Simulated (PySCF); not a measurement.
PySCF input for Al(Me)(OMe)(SH) (C2H7AlOS), SMILES C[O][Al]([CH3])[SH], PBE/def2-TZVP. Coordinates come from a TPSSh-D3(BJ)/def2-SVP optimisation. The structure was generated by enumeration; whether it is a known compound was not checked. One conformer was computed; it need not be the lowest.

```python
import numpy as np
from pyscf import gto, scf, dft, lo
from pyscf.data import radii
from pyscf.prop.polarizability import rks as pol

mol = gto.M(
    atom='''
    Al   -0.42824965    0.15428511    0.21484083
    C    -1.99993995    0.81780239    1.15935849
    H    -2.92661137    0.53709311    0.63279143
    H    -1.98087226    1.91768856    1.25132875
    H    -2.05521695    0.41124856    2.18421801
    O    -0.61358458   -0.74253313   -1.21595444
    C     0.15604460   -1.39257939   -2.18902318
    H    -0.11358788   -2.46250671   -2.23471477
    H    -0.03806671   -0.95340388   -3.18351510
    H     1.24185524   -1.32216431   -1.99071219
    S     1.63499203    0.50302795    0.90369284
    H     1.25192139    1.20681822    1.99421131
    ''',
    basis='def2-TZVP',
    charge=0,
    spin=0,
    max_memory=1600,
    verbose=4,
)
mf = dft.RKS(mol, xc='pbe').density_fit(auxbasis='def2-universal-jkfit')
mf.grids.level = 3
mf.conv_tol = 1e-10
mf.max_cycle = 100
mf.kernel()
mf.analyze()

dm = mf.make_rdm1()
dma, dmb = (dm[0], dm[1]) if dm.ndim == 3 else (dm / 2, dm / 2)
S, Zs, sl = mol.intor('int1e_ovlp'), mol.atom_charges(), mol.aoslice_by_atom()[:, 2:]
def atom_sum(d, blocks=sl):
    return np.array([d[p0:p1].sum() for p0, p1 in blocks])
pop = {'Mulliken': (atom_sum(np.diag(dma @ S)), atom_sum(np.diag(dmb @ S)))}
for name, c in (('lowdin', lo.orth_ao(mol, 'lowdin', pre_orth_ao=None)), ('meta_lowdin', lo.orth_ao(mol, 'meta_lowdin'))):
    c = S @ c
    pop[name] = (atom_sum(np.diag(c.T @ dma @ c)), atom_sum(np.diag(c.T @ dmb @ c)))
orbo = mf.mo_coeff[:, mf.mo_occ > 0]
c = S @ lo.vec_lowdin(lo.iao.iao(mol, orbo), S)
ref = lo.iao.reference_mol(mol).aoslice_by_atom()[:, 2:]
pop['IAO'] = (atom_sum(np.diag(c.T @ dma @ c), ref), atom_sum(np.diag(c.T @ dmb @ c), ref))
for name, (a, b) in pop.items():
    print(name, 'charges', (Zs - a - b).round(4), 'spin', (a - b).round(4))
PS, RS = (dma + dmb) @ S, (dma - dmb) @ S
mayer = np.array([[(PS[a:b, c:d] * PS[c:d, a:b].T + RS[a:b, c:d] * RS[c:d, a:b].T).sum() for c, d in sl] for a, b in sl])
c = S @ lo.orth_ao(mol, 'lowdin', pre_orth_ao=None)
wa, wb = c.T @ dma @ c, c.T @ dmb @ c
wiberg = np.array([[2 * (wa[a:b, e:f]**2 + wb[a:b, e:f]**2).sum() for e, f in sl] for a, b in sl])
for i in range(mol.natm):
    for j in range(i):
        if max(mayer[i, j], wiberg[i, j]) > 0.1:
            print(f'bond order {mol.atom_symbol(j)}{j + 1}-{mol.atom_symbol(i)}{i + 1}: Mayer {mayer[i, j]:.3f}, Wiberg (Lowdin) {wiberg[i, j]:.3f}')
# multipoles about the centre of nuclear charge
Zn = np.array([gto.charge(mol.atom_pure_symbol(i)) for i in range(mol.natm)])
O = Zn @ mol.atom_coords() / Zn.sum()
R = mol.atom_coords() - O
with mol.with_common_orig(O):
    r, rr = mol.intor('int1e_r'), mol.intor('int1e_rr').reshape(3, 3, mol.nao, mol.nao)
dip = (Zs @ R - np.einsum('xij,ij->x', r, dma + dmb)) * 2.541746473
q2 = np.einsum('a,ax,ay->xy', Zs, R, R) - np.einsum('xyij,ij->xy', rr, dma + dmb)
quad = (1.5 * q2 - 0.5 * np.trace(q2) * np.eye(3)) * 1.3450342
print('dipole / D', dip.round(4), 'traceless quadrupole (Buckingham) / D A', quad.round(4))
# charges fitted to the electrostatic potential on shells of 1.4 to 2.0 van der Waals radii
rv = radii.VDW[Zn]
leb = dft.LebedevGrid.MakeAngularGrid(50)[:, :3]
pts = np.vstack([p for s in (1.4, 1.6, 1.8, 2.0) for i in range(mol.natm) for p in [mol.atom_coord(i) + s * rv[i] * leb]
                 for p in [p[(np.linalg.norm(p[:, None] - mol.atom_coords(), axis=2) >= s * rv - 1e-6).all(1)]]])
A = 1 / np.linalg.norm(pts[:, None] - mol.atom_coords(), axis=2)
V = A @ Zs - np.hstack([np.einsum('gij,ij->g', mol.intor('int1e_grids', grids=p), dma + dmb) for p in np.array_split(pts, 40)])
n = mol.natm
esp = np.linalg.solve(np.block([[A.T @ A, np.ones((n, 1))], [np.ones((1, n)), np.zeros((1, 1))]]), np.r_[A.T @ V, mol.charge])[:n]
print('ESP charges', esp.round(4))
p = pol.Polarizability(mf)
p.max_cycle_cphf = 60
try:
    alpha = p.polarizability()
except RuntimeError as err:
    print('polarisability failed:', err)
```

Log of the run:

```
PySCF version 2.14.0

[INPUT] verbose = 4
[INPUT] num. atoms = 12
[INPUT] num. electrons = 56
[INPUT] charge = 0
[INPUT] spin (= nelec alpha-beta = 2S) = 0
[INPUT] symmetry False subgroup None
[INPUT] Mole.unit = angstrom
[INPUT] Symbol           X                Y                Z      unit          X                Y                Z       unit  Magmom
[INPUT]  1 Al    -0.428249650000   0.154285110000   0.214840830000 AA   -0.809274551441   0.291556602998   0.405990329074 Bohr   0.0
[INPUT]  2 C     -1.999939950000   0.817802390000   1.159358490000 AA   -3.779338771076   1.545422541115   2.190870026289 Bohr   0.0
[INPUT]  3 H     -2.926611370000   0.537093110000   0.632791430000 AA   -5.530493962338   1.014958881291   1.195802496672 Bohr   0.0
[INPUT]  4 H     -1.980872260000   1.917688560000   1.251328750000 AA   -3.743306059148   3.623906170612   2.364668629294 Bohr   0.0
[INPUT]  5 H     -2.055216950000   0.411248560000   2.184218010000 AA   -3.883797162064   0.777147147522   4.127573835243 Bohr   0.0
[INPUT]  6 O     -0.613584580000  -0.742533130000  -1.215954440000 AA   -1.159506810456  -1.403184254116  -2.297820871549 Bohr   0.0
[INPUT]  7 C      0.156044600000  -1.392579390000  -2.189023180000 AA    0.294881557217  -2.631593653814  -4.136654290524 Bohr   0.0
[INPUT]  8 H     -0.113587880000  -2.462506710000  -2.234714770000 AA   -0.214649984270  -4.653463261804  -4.222998881820 Bohr   0.0
[INPUT]  9 H     -0.038066710000  -0.953403880000  -3.183515100000 AA   -0.071935656363  -1.801672219298  -6.015971652417 Bohr   0.0
[INPUT] 10 H      1.241855240000  -1.322164310000  -1.990712190000 AA    2.346766289956  -2.498528437575  -3.761900831933 Bohr   0.0
[INPUT] 11 S      1.634992030000   0.503027950000   0.903692840000 AA    3.089687152547   0.950585058501   1.707731968330 Bohr   0.0
[INPUT] 12 H      1.251921390000   1.206818220000   1.994211310000 AA    2.365788556585   2.280555917935   3.768513210410 Bohr   0.0

nuclear repulsion = 267.028225437132
number of shells = 87
number of NR pGTOs = 320
number of NR cGTOs = 209
basis = def2-TZVP
ecp = {}


[settings echo left out]
init E= -795.983700158732
  HOMO = -0.296362279888214  LUMO = -0.0781806634522556  gap/eV = 5.93702
cycle= 1 E= -795.738763984975  delta_E= 0.245  |g|= 0.997  |ddm|=  2.6
  HOMO = -0.0547341778282803  LUMO = 0.00367936915765388  gap/eV = 1.58951
cycle= 2 E= -794.414847264494  delta_E= 1.32  |g|= 2.57  |ddm|= 2.61
  HOMO = -0.1879760848088  LUMO = -0.0230414689628541  gap/eV = 4.48810
cycle= 3 E= -795.894722177894  delta_E= -1.48  |g|= 0.447  |ddm|= 2.22
  HOMO = -0.232581277221227  LUMO = -0.0343920560004304  gap/eV = 5.39300
cycle= 4 E= -795.940736865082  delta_E= -0.046  |g|= 0.166  |ddm|= 0.464
  HOMO = -0.23241451032327  LUMO = -0.0346074054574369  gap/eV = 5.38261
cycle= 5 E= -795.946512140036  delta_E= -0.00578  |g|= 0.0432  |ddm|= 0.131
  HOMO = -0.226979666926385  LUMO = -0.0323431525120777  gap/eV = 5.29633
cycle= 6 E= -795.946987172869  delta_E= -0.000475  |g|= 0.0172  |ddm|= 0.053
  HOMO = -0.228484227804051  LUMO = -0.0325676499649346  gap/eV = 5.33116
cycle= 7 E= -795.947048028342  delta_E= -6.09e-05  |g|= 0.00468  |ddm|= 0.0149
  HOMO = -0.22830141638228  LUMO = -0.0327440760966025  gap/eV = 5.32139
cycle= 8 E= -795.947053409562  delta_E= -5.38e-06  |g|= 0.00167  |ddm|= 0.00511
  HOMO = -0.228346927997627  LUMO = -0.0326863618591635  gap/eV = 5.32420
cycle= 9 E= -795.947054245091  delta_E= -8.36e-07  |g|= 0.000295  |ddm|= 0.00149
  HOMO = -0.228368257588603  LUMO = -0.0327024015050112  gap/eV = 5.32434
cycle= 10 E= -795.947054255465  delta_E= -1.04e-08  |g|= 0.00021  |ddm|= 0.000378
  HOMO = -0.228367812860491  LUMO = -0.0326992764508174  gap/eV = 5.32441
cycle= 11 E= -795.947054267958  delta_E= -1.25e-08  |g|= 4.06e-05  |ddm|= 0.000178
  HOMO = -0.228363333526702  LUMO = -0.0326980755023192  gap/eV = 5.32432
cycle= 12 E= -795.947054268391  delta_E= -4.33e-10  |g|= 4.84e-06  |ddm|= 3.65e-05
  HOMO = -0.228363061579297  LUMO = -0.0326979816092303  gap/eV = 5.32432
cycle= 13 E= -795.947054268393  delta_E= -1.59e-12  |g|= 4.19e-06  |ddm|= 5.68e-06
  HOMO = -0.228363344968392  LUMO = -0.0326979942815023  gap/eV = 5.32433
Extra cycle  E= -795.947054268384  delta_E= 8.41e-12  |g|= 6.56e-06  |ddm|= 8.81e-06
converged SCF energy = -795.947054268384
**** SCF Summaries ****
Total Energy =                        -795.947054268384136
Nuclear Repulsion Energy =             267.028225437132278
One-electron Energy =                -1630.148816626889356
Two-electron Energy =                  567.173536921372943
Two-electron Coulomb Energy =          633.126380337437695
DFT Exchange-Correlation Energy =      -65.952843416064795
HOMO-LUMO gap [eV] =                     5.324325388279618
**** MO energy ****
MO #1   energy= -88.0302714759721  occ= 2
MO #2   energy= -55.3684444405075  occ= 2
MO #3   energy= -18.7358812887706  occ= 2
MO #4   energy= -9.92385708243579  occ= 2
MO #5   energy= -9.8687173544187   occ= 2
[...]
pop of  1 C 2pz           1.16883
pop of  1 C 3px           0.00184
pop of  1 C 3py           0.00112
pop of  1 C 3pz           0.00128
pop of  1 C 4px           0.00020
pop of  1 C 4py           0.00016
pop of  1 C 4pz           0.00026
pop of  1 C 3dxy          0.00035
pop of  1 C 3dyz          0.00040
pop of  1 C 3dz^2         0.00053
pop of  1 C 3dxz          0.00054
pop of  1 C 3dx2-y2       0.00065
pop of  1 C 4dxy          0.00019
pop of  1 C 4dyz          0.00011
pop of  1 C 4dz^2         0.00036
pop of  1 C 4dxz          0.00023
pop of  1 C 4dx2-y2       0.00039
pop of  1 C 4f-3          0.00055
pop of  1 C 4f-2          0.00001
pop of  1 C 4f-1          0.00046
pop of  1 C 4f+0          0.00038
pop of  1 C 4f+1          0.00002
pop of  1 C 4f+2          0.00044
pop of  1 C 4f+3          0.00003
pop of  2 H 1s            0.85310
pop of  2 H 2s            0.00353
pop of  2 H 3s            0.00230
pop of  2 H 2px           0.00042
pop of  2 H 2py           0.00010
pop of  2 H 2pz           0.00022
pop of  3 H 1s            0.85665
pop of  3 H 2s            0.00341
pop of  3 H 3s            0.00220
pop of  3 H 2px           0.00018
pop of  3 H 2py           0.00049
pop of  3 H 2pz           0.00010
pop of  4 H 1s            0.85656
pop of  4 H 2s            0.00341
pop of  4 H 3s            0.00220
pop of  4 H 2px           0.00018
pop of  4 H 2py           0.00014
pop of  4 H 2pz           0.00045
pop of  5 O 1s            1.99993
pop of  5 O 2s            1.59117
pop of  5 O 3s            0.00204
pop of  5 O 4s            0.00056
pop of  5 O 5s            0.00007
pop of  5 O 2px           1.72638
pop of  5 O 2py           1.69077
pop of  5 O 2pz           1.55738
pop of  5 O 3px           0.00455
pop of  5 O 3py           0.00447
pop of  5 O 3pz           0.00350
pop of  5 O 4px           0.00025
pop of  5 O 4py           0.00037
pop of  5 O 4pz           0.00055
pop of  5 O 3dxy          0.00110
pop of  5 O 3dyz          0.00141
pop of  5 O 3dz^2         0.00090
pop of  5 O 3dxz          0.00153
pop of  5 O 3dx2-y2       0.00080
pop of  5 O 4dxy          0.00009
pop of  5 O 4dyz          0.00026
pop of  5 O 4dz^2         0.00019
pop of  5 O 4dxz          0.00013
pop of  5 O 4dx2-y2       0.00008
pop of  5 O 4f-3          0.00003
pop of  5 O 4f-2          0.00024
pop of  5 O 4f-1          0.00031
pop of  5 O 4f+0          0.00018
pop of  5 O 4f+1          0.00014
pop of  5 O 4f+2          0.00018
pop of  5 O 4f+3          0.00002
pop of  6 C 1s            1.99985
pop of  6 C 2s            1.01406
pop of  6 C 3s            0.00286
pop of  6 C 4s            0.00119
pop of  6 C 5s            0.00010
pop of  6 C 2px           1.03500
pop of  6 C 2py           1.06839
pop of  6 C 2pz           0.97313
pop of  6 C 3px           0.00474
pop of  6 C 3py           0.00304
pop of  6 C 3pz           0.00344
pop of  6 C 4px           0.00037
pop of  6 C 4py           0.00035
pop of  6 C 4pz           0.00064
pop of  6 C 3dxy          0.00130
pop of  6 C 3dyz          0.00186
pop of  6 C 3dz^2         0.00270
pop of  6 C 3dxz          0.00167
pop of  6 C 3dx2-y2       0.00216
pop of  6 C 4dxy          0.00009
pop of  6 C 4dyz          0.00008
pop of  6 C 4dz^2         0.00007
pop of  6 C 4dxz          0.00010
pop of  6 C 4dx2-y2       0.00016
pop of  6 C 4f-3          0.00023
pop of  6 C 4f-2          0.00007
pop of  6 C 4f-1          0.00064
pop of  6 C 4f+0          0.00023
pop of  6 C 4f+1          0.00028
pop of  6 C 4f+2          0.00013
pop of  6 C 4f+3          0.00052
pop of  7 H 1s            0.88030
pop of  7 H 2s            0.00415
pop of  7 H 3s            0.00263
pop of  7 H 2px           0.00020
pop of  7 H 2py           0.00064
pop of  7 H 2pz           0.00013
pop of  8 H 1s            0.88036
pop of  8 H 2s            0.00414
pop of  8 H 3s            0.00263
pop of  8 H 2px           0.00017
pop of  8 H 2py           0.00025
pop of  8 H 2pz           0.00055
pop of  9 H 1s            0.89441
pop of  9 H 2s            0.00432
pop of  9 H 3s            0.00257
pop of  9 H 2px           0.00072
pop of  9 H 2py           0.00014
pop of  9 H 2pz           0.00021
pop of  10 S 1s           1.99999
pop of  10 S 2s           1.99961
pop of  10 S 3s           1.70377
pop of  10 S 4s           0.00215
pop of  10 S 5s           0.00022
pop of  10 S 2px          1.99985
pop of  10 S 2py          1.99985
pop of  10 S 2pz          1.99982
pop of  10 S 3px          1.61600
pop of  10 S 3py          1.64139
pop of  10 S 3pz          1.35609
pop of  10 S 4px          0.00095
pop of  10 S 4py          0.00329
pop of  10 S 4pz          0.00619
pop of  10 S 5px          0.00066
pop of  10 S 5py          0.00026
pop of  10 S 5pz          0.00029
pop of  10 S 6px          0.00013
pop of  10 S 6py          0.00015
pop of  10 S 6pz          0.00014
pop of  10 S 3dxy         0.00516
pop of  10 S 3dyz         0.00465
pop of  10 S 3dz^2        0.00321
pop of  10 S 3dxz         0.00588
pop of  10 S 3dx2-y2      0.00673
pop of  10 S 4dxy         0.00032
pop of  10 S 4dyz         0.00030
pop of  10 S 4dz^2        0.00039
pop of  10 S 4dxz         0.00019
pop of  10 S 4dx2-y2      0.00058
pop of  10 S 4f-3         0.00017
pop of  10 S 4f-2         0.00031
pop of  10 S 4f-1         0.00036
pop of  10 S 4f+0         0.00014
pop of  10 S 4f+1         0.00003
pop of  10 S 4f+2         0.00039
pop of  10 S 4f+3         0.00020
pop of  11 H 1s           0.86839
pop of  11 H 2s           0.00643
pop of  11 H 3s           0.00134
pop of  11 H 2px          0.00086
pop of  11 H 2py          0.00163
pop of  11 H 2pz          0.00253
 [note: PySCF takes these on meta-Lowdin orbitals]
 ** Mulliken atomic charges  **
charge of    0Al =      0.86801
charge of    1C =     -0.65386
charge of    2H =      0.14033
charge of    3H =      0.13697
charge of    4H =      0.13706
charge of    5O =     -0.58959
charge of    6C =     -0.11942
charge of    7H =      0.11197
charge of    8H =      0.11190
charge of    9H =      0.09762
charge of   10S =     -0.35980
charge of   11H =      0.11881
Dipole moment(X, Y, Z, Debye): -0.84076,  0.20047,  0.26629
Mulliken charges [ 0.4387 -0.5563  0.1514  0.1427  0.1427 -0.2707 -0.2093  0.1156  0.1156
  0.1099 -0.3393  0.1591] spin [0. 0. 0. 0. 0. 0. 0. 0. 0. 0. 0. 0.]
lowdin charges [-0.2312 -0.4905  0.1454  0.1434  0.1435  0.0975 -0.3744  0.107   0.107
  0.1044  0.1738  0.0741] spin [0. 0. 0. 0. 0. 0. 0. 0. 0. 0. 0. 0.]
meta_lowdin charges [ 0.868  -0.6539  0.1403  0.137   0.1371 -0.5896 -0.1194  0.112   0.1119
  0.0976 -0.3598  0.1188] spin [0. 0. 0. 0. 0. 0. 0. 0. 0. 0. 0. 0.]
IAO charges [ 1.007  -0.8137  0.1685  0.1649  0.165  -0.6244 -0.2004  0.1399  0.1398
  0.1233 -0.3833  0.1132] spin [0. 0. 0. 0. 0. 0. 0. 0. 0. 0. 0. 0.]
bond order Al1-C2: Mayer 1.013, Wiberg (Lowdin) 1.190
bond order Al1-H3: Mayer 0.013, Wiberg (Lowdin) 0.113
bond order C2-H3: Mayer 0.942, Wiberg (Lowdin) 0.885
bond order Al1-H4: Mayer 0.022, Wiberg (Lowdin) 0.114
bond order C2-H4: Mayer 0.939, Wiberg (Lowdin) 0.885
bond order Al1-H5: Mayer 0.022, Wiberg (Lowdin) 0.115
bond order C2-H5: Mayer 0.939, Wiberg (Lowdin) 0.885
bond order Al1-O6: Mayer 1.257, Wiberg (Lowdin) 1.582
bond order Al1-C7: Mayer 0.052, Wiberg (Lowdin) 0.198
bond order O6-C7: Mayer 0.980, Wiberg (Lowdin) 1.558
bond order C7-H8: Mayer 0.964, Wiberg (Lowdin) 0.939
bond order C7-H9: Mayer 0.964, Wiberg (Lowdin) 0.939
bond order C7-H10: Mayer 0.959, Wiberg (Lowdin) 0.933
bond order Al1-S11: Mayer 1.203, Wiberg (Lowdin) 1.759
bond order Al1-H12: Mayer 0.020, Wiberg (Lowdin) 0.127
bond order S11-H12: Mayer 0.935, Wiberg (Lowdin) 0.980
dipole / D [-0.8408  0.2005  0.2663] traceless quadrupole (Buckingham) / D A [[-6.6249 -1.5936 -3.008 ]
 [-1.5936  2.2706  2.4722]
 [-3.008   2.4722  4.3543]]
ESP charges [ 0.7238 -0.7771  0.1805  0.1796  0.1774 -0.2924 -0.36    0.129   0.1285
  0.1666 -0.4279  0.1722]
Isotropic polarizability 76.0207507177
Polarizability anisotropy 15.0344938693
 [note: in bohr^3; PySCF takes this from the diagonal elements alone, so it depends on the axes. The off-diagonal elements (yz = 10.50) make the rotation-invariant anisotropy considerably larger]
```

The calculation finished and met its thresholds.
